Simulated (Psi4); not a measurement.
C3H7O2, charge -1, singlet, geometry from GFN2-xTB (a state made from the parent by changing its charge) (a gas-phase anion, which may not be bound at this level). Base run: MP2/6-31G** in Psi4.

Psi4 was given this input:
```
memory 2 GB

molecule mol {
-1 1
C     1.161482    1.074409   -0.013542
C     0.580902   -0.378986    0.119928
O     0.952450   -1.036895    1.184361
C    -0.990238   -0.236304    0.049198
O    -1.467246    0.336971   -1.172644
H     0.900451    1.650040    0.874144
H     2.247062    1.024744   -0.084834
H     0.761019    1.566734   -0.899474
H     0.855507   -0.890544   -0.871394
H    -1.315489    0.378829    0.901202
H    -1.413624   -1.242238    0.177075
H    -2.429437    0.357119   -1.123969
}

set {
  basis 6-31g**
  reference rhf
}

energy('mp2')
print_variables()
```

Variants of this job, named by their change:

| change | ΔE vs base (kcal/mol) | SCF-reference <S^2> | SCF cycles |
|---|---|---|---|
| base | 0.000 | 0.000 | 12 |
| charge = -2; multiplicity = 2 | 209.2 | 0.752 | 17 |
| charge = 0; multiplicity = 4 | 238.4 | 3.797 | 32 |
| charge = 1; multiplicity = 1 | 287.7 | 0.000 | 24 |
| charge = -1; multiplicity = 5 | 338.1 | 6.033 | 33 |
| charge = -1; multiplicity = 3 | 136.2 | 2.016 | 35 |
| charge = 0; multiplicity = 2 | 29.42 | 0.761 | 40 |
| reference = unrestricted | 0.000 | 0.000 | 12 |

Open shells are given as the SCF converged; they aren't shown to be the lowest states, and a large step between rows can be another state.

All states are at the same geometry, so the differences are vertical. Another spin state of an ion may lie lower. Anions depend strongly on diffuse functions, and one that lies above the neutral species isn't bound at this level. A row whose <S^2> is well above S(S+1) is a mixture of spin states.
